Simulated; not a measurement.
The numbers below are computed, except where a source is named.
Question: Isoelectronic series with 68 electrons, all held in the configuration [Xe] 4f12 6s2, which need not be the ground one along the series. Code: a radial shooting solver on a logarithmic mesh with Libxc functionals. Model: scalar-relativistic Kohn-Sham, BLYP, spin-unpolarised, spherical densities, finite nucleus; Fermi nuclear charge, rms radius of each element as measured or else 0.836 A^(1/3) + 0.57 fm. Total energies (hartree) and orbital eigenvalues (hartree):

ion    E (hartree)         4f         6s
Er     -13085.8988   -0.10727   -0.13662
Lu3+   -14559.4058   -2.16900   -1.07982
W6+    -16129.0968   -5.12954   -2.44141
Ir9+   -17796.8437   -8.81150   -4.15520
Hg12+  -19565.1606  -13.15208   -6.20022
Bi15+  -21437.0280  -18.11838   -8.56819
Rn18+  -23415.5376  -23.69070  -11.25676
Ac21+  -25505.2609  -29.85593  -14.26770
U24+   -27709.3229  -36.60529  -17.60460
Am27+  -30033.8684  -43.93198  -21.27433
Cf30+  -32484.8907  -51.83094  -25.28554
Rf36+  -37789.1539  -69.33160  -34.37357
Bh39+  -40659.5080  -78.92728  -39.47840
Ds42+  -43686.4989  -89.08367  -44.97812

Estimate the row of Md33+.

Answer: E (hartree) -35067.3753; 4f -60.29856; 6s -29.64773.

Run times: 15 timed runs behind this needed 0.13 to 0.16 s of wall time each (median 0.13 s), on one thread (processor not recorded).
